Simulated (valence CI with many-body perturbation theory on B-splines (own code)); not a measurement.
Level structure of Sg LXVII

Level of theory: relativistic CI+MBPT: four valence electrons over a frozen Dirac-Fock core [Kr], radial functions for each j: 7 s, 7 p, 8 d, 6 f, 4 g, 1 h, with the one-electron correlation potential Σ1 (screened to all orders), the two-electron term Σ2, the three-electron term Σ3, Breit, model QED; selected single and double excitations, second order for the rest, scaled by the run's own slope (own B-spline code, finite nucleus).

The last digits are not significant, and no measured levels were compared; by estimate large intervals hold to a few tenths of a per cent, small ones and those within an open d or f shell to about a per cent. The list stops below the first excitations out of the core. Only levels of the ground parity were solved; by the run's estimate the other parity begins above the list, which can be wrong where configurations are misplaced.

Levels 1 to 5 of 5, with energies above the lowest level, (4d3/2^4) J=0. "Leading %" is the weight of the configuration and term that name the level; weights of strongly mixed levels are sums over their largest components and can fall short, so below about 35 % the name and the second component can differ from the true leading terms, or belong to a minority configuration. In the jj column 3d3/2^4 stands for four electrons in 3d with j = 3/2. Lifetimes count E1, E2, E3, M1 and M2 decay at the calculated energies, and are blank where another channel may lead or the interval is too uncertain; long ones can be off by a factor of two.

| No. | Configuration | Term | J | E (eV) | Leading % | g | Leading jj | Lifetime |
| --- | --- | --- | --- | --- | --- | --- | --- | --- |
| 1 | 4d4 | 3P | 0 | 0.00 | 62 |  | 4d3/2^4 (100 %) |  |
| 2 | 4d4 | 5D | 1 | 114.16 | 52 | 1.491 | 4d3/2^3 4d5/2 (100 %) | 56.9 ns |
| 3 | 4d4 | 1G | 4 | 122.30 | 27 | 1.045 | 4d3/2^3 4d5/2 (100 %) |  |
| 4 | 4d4 | 1D | 2 | 124.88 | 22 | 1.163 | 4d3/2^3 4d5/2 (99 %) | 23.5 μs |
| 5 | 4d4 | 3F | 3 | 126.68 | 32 | 1.083 | 4d3/2^3 4d5/2 (99 %) |  |

The ionisation energy to 4d3 2D_3/2 of the next ion comes out as 4753.7 eV (NIST: 4750 ± 40 eV (theoretical)). All 5 levels together are meant to be complete up to 231.34 eV.

Time and hardware: the run behind this took 45 s of wall time on one thread of Arm Neoverse V1. The host was shared with other jobs.
